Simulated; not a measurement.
The numbers below are computed, except where a source is named.
Mean orbital radii <r> (bohr) of neutral actinium, [Rn] 6d1 7s2, at several levels of relativity; Dirac values are averaged over j with weights 2j + 1. Spin-unpolarised spherical Kohn-Sham, PBE, point nucleus unless stated (finite: rms radius 5.6697 fm), a radial shooting solver on a logarithmic mesh with Libxc functionals. A level marked "c x" has the speed of light scaled by that factor and shares open shells by 2j + 1; other Dirac levels either fill j = l - 1/2 first or share by 2j + 1.

\begin{tabular}{lrrrrr}
shell & non-rel. & scalar-rel., finite nucleus & Dirac, c x 1.25 & Dirac, c x 1.5 & change of magnitude, last against first (%) \\ \hline
4s & 0.3822 & 0.3378 & 0.3548 & 0.3635 & -4.88 \\
4p & 0.3824 & 0.3625 & 0.3687 & 0.3730 & -2.47 \\
4d & 0.3805 & 0.3773 & 0.3784 & 0.3790 & -0.40 \\
4f & 0.3719 & 0.3787 & 0.3763 & 0.3749 & +0.79 \\
5s & 0.8024 & 0.7144 & 0.7490 & 0.7662 & -4.52 \\
5p & 0.8412 & 0.8046 & 0.8164 & 0.8242 & -2.02 \\
5d & 0.9511 & 0.9606 & 0.9574 & 0.9551 & +0.42 \\
6s & 1.799 & 1.600 & 1.681 & 1.719 & -4.45 \\
6p & 2.031 & 1.975 & 1.992 & 2.004 & -1.33 \\
6d & 3.155 & 3.555 & 3.393 & 3.310 & +4.93 \\
7s & 4.873 & 4.342 & 4.558 & 4.662 & -4.34 \\
7p (empty) & 6.260 & 6.327 & 6.261 & 6.257 & -0.04 \\
\end{tabular}

Time and hardware: 4 timed runs behind this needed 0.1 to 0.18 s of wall time each, on one thread (processor not recorded).
